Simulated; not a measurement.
Species: the californium ion Cf73+. Configuration: [Ar] 3d7. Calculated with a radial shooting solver on a logarithmic mesh with Libxc functionals: Dirac Kohn-Sham, LB94 model potential, spin-unpolarised, spherical densities, finite nucleus; open shells fill j = l - 1/2 first; Fermi nuclear charge, rms radius 5.84 fm (estimated from 0.836 A^(1/3) + 0.57 fm). Some entries of the table are withheld. Estimate them.

orbital  occ.  eigenvalue (eV)  <r> (bohr)
1s1/2       2        -141089.3     0.01238
2s1/2       2        -31403.85         (1)
2p1/2       2              (2)     0.04074
2p3/2       4              (3)     0.05170
3s1/2       2        -11712.84         (4)
3p1/2       2        -11374.21      0.1208
3p3/2       4        -10032.58      0.1387
3d3/2       4              (5)      0.1183
3d5/2       3              (6)      0.1235
4s1/2       0              (7)         (8)
4p1/2       0        -5867.773      0.2445
4p3/2       0        -5363.049      0.2687

Answer. 
(1) 2s1/2 <r> (bohr): 0.05089
(2) 2p1/2 eigenvalue (eV): -30625.79
(3) 2p3/2 eigenvalue (eV): -25278.88
(4) 3s1/2 <r> (bohr): 0.1297
(5) 3d3/2 eigenvalue (eV): -9531.565
(6) 3d5/2 eigenvalue (eV): -9259.850
(7) 4s1/2 eigenvalue (eV): -6014.319
(8) 4s1/2 <r> (bohr): 0.2512

Timing: the run behind this needed 0.1 s of wall time on one thread (processor not recorded).
